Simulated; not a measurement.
U+, 91 electrons, occupied as [Rn] 5f2 7s2 7p1 (not the ground configuration). All-electron calculation, Dirac Kohn-Sham, LDA (Slater exchange, Perdew-Wang correlation), spin-unpolarised, spherical densities, point nucleus; open shells fill j = l - 1/2 first. Program: a radial shooting solver on a logarithmic mesh with Libxc functionals.

X-ray form factor f0, the Fourier transform of the density (f0(0) = 91):

sin(theta)/lambda (1/angstrom),f0 (electrons)
0.05,89.374
0.1,85.534
0.15,81.109
0.2,76.784
0.25,72.623
0.3,68.640
0.4,61.450
0.5,55.404
0.6,50.265
0.8,41.890
1,35.447
1.25,29.238
1.5,24.349
2,17.742

Time and hardware: the calculation behind this needed 0.2 s (wall time) on one thread (processor not recorded).
